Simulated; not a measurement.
Reaction (ligand exchange at a Zn–F bond): `C[CH2][Zn][F]` + NH₃ → `C[CH2][Zn][NH2]` + H–F

Computed with an electronic-structure code on PBE0-D4/def2-TZVP structures; ΔE is electronic, products minus reactants. CCSD(T)/CBS adds triple-zeta CCSD(T) − MP2 to the extrapolated MP2 energy (def2 sets, frozen cores). This one scheme is used for every species. Functionals use def2-TZVPP. Scalar relativity is left out up to krypton. Each species was taken in one conformer, which may not be the lowest.

| level | ΔE (kJ/mol) | difference from CCSD(T)/CBS |
| --- | --- | --- |
| PBE-D4 | 73.1 | 2.4 |
| revPBE-D4 | 73.0 | 2.3 |
| B97M-V | 85.7 | 15.0 |
| PBE0-D4 | 71.5 | 0.8 |
| BHLYP-D4 | 79.7 | 9.0 |
| CAM-B3LYP-D4 | 78.3 | 7.6 |
| B2PLYP | 76.2 | 5.5 |
| BLYP | 84.4 | 13.7 |
| r2SCAN | 78.1 | 7.4 |
| PBE0 | 73.5 | 2.8 |
| MP2/def2-SVP | 80.4 | 9.7 |
| CCSD(T)/def2-SVP | 83.6 | 12.9 |
| HF/def2-TZVPP | 90.4 | 19.7 |
| HF/def2-QZVPP | 93.7 | 23.0 |
| MP2/def2-QZVPP | 65.4 | -5.3 |
| MP2/CBS(def2) | 65.4 | -5.3 |
| CCSD(T)/CBS | 70.7 | 0 |

Largest T1 diagnostic among the species: 0.015.

The D4 term adds −3.6 kJ/mol with B3LYP and −2.0 kJ/mol with PBE0; it sums over pairs of atoms, weighted by their polarisabilities, and B3LYP, whose exchange is more repulsive, gets the larger term. Leaving LDA and LC-ωPBE aside and taking each functional with its dispersion term where it has one, the values, not all of them listed here, spread over 16.2 kJ/mol, from PBE-QIDH to B97M-V. LDA lies −12.6 kJ/mol from PBE without D4. At CCSD(T), def2-SVP lies +12.9 kJ/mol from the extrapolated value and def2-TZVPP −2.8 kJ/mol.

B3LYP here is the variant with VWN-RPA as its local correlation; programs differ in this.

CCSD(T)/CBS has its own doubt, a few kJ/mol, so smaller differences from it don't rank the levels.

Wall times of runs on species here (2 to 11 atoms): CCSD(T)/def2-SVP single point (2 runs), 0.15 to 0.51 s each on 2 threads; PBE-D4/def2-TZVPP single point (4 runs), 0.2 to 2.9 s each on 2 to 4 threads; B3LYP-D4/def2-TZVPP single point (4 runs), 0.25 to 6 s each on 2 to 4 threads; PBE0-D4/def2-TZVP vibrational analysis (4 runs), 1.2 s to 2.7 min each on 2 to 4 threads. They ran on AMD EPYC 7R13 or Arm Neoverse V1 (where recorded). Some hosts were shared, so the times are rough. The program was a development build.
